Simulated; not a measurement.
Values are calculated unless marked as measured or tabulated.
Species: At IV. Configuration: [Hg] 6p2. Level of theory: scalar-relativistic Kohn-Sham, PBE, spin-polarised, spherical densities, point nucleus; open shells are filled with parallel spins first (spin-orbit coupling, left out, can overturn this in heavy ions) (a radial shooting solver on a logarithmic mesh with Libxc functionals).

Unscreened Slater integrals over Kohn-Sham orbitals (cm^-1). They are taken over the spin-up orbitals.

integral    value
F0(6p,6p)   87726
F2(6p,6p)   48459
F0(6p,6s)   95329
G1(6p,6s)   60330
F0(6p,5d)  106490
F2(6p,5d)   35699
G1(6p,5d)   12688
G3(6p,5d)   11371
F0(6p,5p)  109420
F2(6p,5p)   28743
G0(6p,5p)  5023.4
G2(6p,5p)  6875.6
F0(6s,6s)  106560
F0(6s,5d)  125190
G2(6s,5d)   24804
F0(6s,5p)  129870
G1(6s,5p)   10763
F0(5d,5d)  177090
F2(5d,5d)   93402
F4(5d,5d)   62896
F0(5d,5p)  194800
F2(5d,5p)  100080
G1(5d,5p)  123170
G3(5d,5p)   77100
F0(5p,5p)  220390
F2(5p,5p)  119060

Derived for the open shells (J is the average intra-shell exchange parameter used in DFT+U). 6p: J = F2/5 = 9692 cm^-1.

Cost: the run behind this took 0.32 s (wall time) on one thread (processor not recorded).
